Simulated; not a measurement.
**Nudged elastic band run: SiB9N9**

Input:

```yaml
crystal:
  lattice:
    - [7.53, 0.0, 0.0]
    - [-3.765, 6.521171, 0.0]
    - [0.0, 0.0, 13.0]
  atoms:
    - { symbol: B, position: [0.00369226, 0.00623443, 0.07316373] }
    - { symbol: "N", position: [0.22557357, 0.11717844, 0.07173991] }
    - { symbol: B, position: [0.00329138, 0.33946057, 0.0731889] }
    - { symbol: "N", position: [0.22517739, 0.44990018, 0.07342974] }
    - { symbol: B, position: [0.00328654, 0.67260451, 0.07313603] }
    - { symbol: "N", position: [0.22518443, 0.78406106, 0.07342259] }
    - { symbol: B, position: [0.33651113, 0.00623406, 0.07315616] }
    - { symbol: "N", position: [0.5586822, 0.11756036, 0.07355059] }
    - { symbol: B, position: [0.33652235, 0.33907564, 0.07311393] }
    - { symbol: "N", position: [0.55869075, 0.44990099, 0.07344129] }
    - { symbol: B, position: [0.33275657, 0.67076658, 0.0801148] }
    - { symbol: "N", position: [0.55888799, 0.78381106, 0.08613167] }
    - { symbol: B, position: [0.67196129, 0.00995495, 0.08024084] }
    - { symbol: "N", position: [0.89284517, 0.11755887, 0.0735538] }
    - { symbol: B, position: [0.67013735, 0.33946116, 0.07319129] }
    - { symbol: "N", position: [0.89223865, 0.45050906, 0.07372465] }
    - { symbol: B, position: [0.67197883, 0.67076804, 0.0801235] }
    - { symbol: "N", position: [0.89284488, 0.78406221, 0.07343796] }
    - { symbol: Si, position: [0.55888919, 0.78381663, 0.25429293], spin: 0.41 }
magnetization:
  spin_polarized: true
basis:
  ecutwfc: 420.0
kpoints:
  mp_grid: { grid: [2, 2, 1] }
hamiltonian:
  xc: pbe
  dispersion: d3bj
scf:
  occupations: { method: fermi_dirac, width: 0.05 }
  lower_state_search: "off"
neb:
  images: 5
  f_tol: 0.05
  initial_path: linear
  max_iterations: 61
  optimiser: lbfgs
  final_atoms:
    - { symbol: B, position: [0.00531217, 0.00410139, 0.0801235] }
    - { symbol: "N", position: [0.22617822, 0.11739556, 0.07343796] }
    - { symbol: B, position: [0.00529463, 0.3432883, 0.08024084] }
    - { symbol: "N", position: [0.22617851, 0.45089222, 0.0735538] }
    - { symbol: B, position: [0.00347069, 0.67279451, 0.07319129] }
    - { symbol: "N", position: [0.22557199, 0.78384241, 0.07372465] }
    - { symbol: B, position: [0.33661988, 0.00593786, 0.07313603] }
    - { symbol: "N", position: [0.55851777, 0.11739441, 0.07342259] }
    - { symbol: B, position: [0.3370256, 0.33956778, 0.07316373] }
    - { symbol: "N", position: [0.55890691, 0.45051179, 0.07173991] }
    - { symbol: B, position: [0.33662472, 0.67279392, 0.0731889] }
    - { symbol: "N", position: [0.55851073, 0.78323353, 0.07342974] }
    - { symbol: B, position: [0.66608991, 0.00409993, 0.0801148] }
    - { symbol: "N", position: [0.89222133, 0.11714441, 0.08613167] }
    - { symbol: B, position: [0.66984447, 0.33956741, 0.07315616] }
    - { symbol: "N", position: [0.89201554, 0.45089371, 0.07355059] }
    - { symbol: B, position: [0.66985569, 0.67240899, 0.07311393] }
    - { symbol: "N", position: [0.89202409, 0.78323434, 0.07344129] }
    - { symbol: Si, position: [0.89222253, 1.11714998, 0.25429293] }
  order_check: true
```

Command:

```bash
$ dft run input.yaml --threads 2 --pin off --max-ram 5120MiB --backend cpu --events-out ev --progress --plain --runs-dir out
```

Output, in part (warnings, iteration lines):

```
NEB end point (image 0): max|allowed force component| = 5.204e-3 eV/Å (the criterion of neb.relax_end_points is 1.000e-2)
NEB end point (image 6): max|allowed force component| = 5.205e-3 eV/Å (the criterion of neb.relax_end_points is 1.000e-2)
NEB iter   1: max|band force component| = 1.204e0 eV/Å  barrier→ = 0.7078 eV  barrier← = 0.7078 eV  Δτ_max = 0.0173 Å  (114 SCF iters)
NEB iter   2: max|band force component| = 1.100e0 eV/Å  barrier→ = 0.6758 eV  barrier← = 0.6758 eV  Δτ_max = 0.0415 Å  (41 SCF iters)
NEB iter   3: max|band force component| = 9.096e-1 eV/Å  barrier→ = 0.6202 eV  barrier← = 0.6202 eV  Δτ_max = 0.0998 Å  (43 SCF iters)
NEB iter   4: max|band force component| = 5.251e-1 eV/Å  barrier→ = 0.5266 eV  barrier← = 0.5266 eV  Δτ_max = 0.1675 Å  (46 SCF iters)
NEB iter   5: max|band force component| = 1.173e0 eV/Å  barrier→ = 0.4922 eV  barrier← = 0.4922 eV  Δτ_max = 0.0194 Å  (48 SCF iters)
NEB iter   6: max|band force component| = 2.646e-1 eV/Å  barrier→ = 0.4640 eV  barrier← = 0.4640 eV  CI = image 3  Δτ_max = 0.0054 Å  (40 SCF iters)
NEB iter   7: max|band force component| = 2.480e-1 eV/Å  barrier→ = 0.4622 eV  barrier← = 0.4622 eV  CI = image 3  Δτ_max = 0.0063 Å  (35 SCF iters)
NEB iter   8: max|band force component| = 2.363e-1 eV/Å  barrier→ = 0.4614 eV  barrier← = 0.4614 eV  CI = image 3  Δτ_max = 0.0261 Å  (35 SCF iters)
[... lines left out ...]
NEB iter  12: max|band force component| = 7.721e-2 eV/Å  barrier→ = 0.4587 eV  barrier← = 0.4587 eV  CI = image 3  Δτ_max = 0.0019 Å  (27 SCF iters)
NEB iter  13: max|band force component| = 7.228e-2 eV/Å  barrier→ = 0.4584 eV  barrier← = 0.4584 eV  CI = image 3  Δτ_max = 0.0046 Å  (30 SCF iters)
NEB iter  14: max|band force component| = 6.451e-2 eV/Å  barrier→ = 0.4581 eV  barrier← = 0.4581 eV  CI = image 3  Δτ_max = 0.0075 Å  (33 SCF iters)
```

The run converged. By the program's own check the climbing image is a first-order saddle point (lowest curvatures found: -2.73 and 1.07 eV/Å²). Limits of this set-up: coarse k mesh, slab without dipole correction.

Final band:

| image | path coordinate (Å) | energy (eV) |
| --- | --- | --- |
| 0 | 0.00 | 0.00 |
| 1 | 0.44 | 0.08 |
| 2 | 0.89 | 0.29 |
| 3 | 1.34 | 0.46 |
| 4 | 1.78 | 0.29 |
| 5 | 2.23 | 0.08 |
| 6 | 2.67 | 0.00 |

Run time: 18 min on 2 threads of Arm Neoverse V2, on a shared host, peak memory 2.3 GiB.
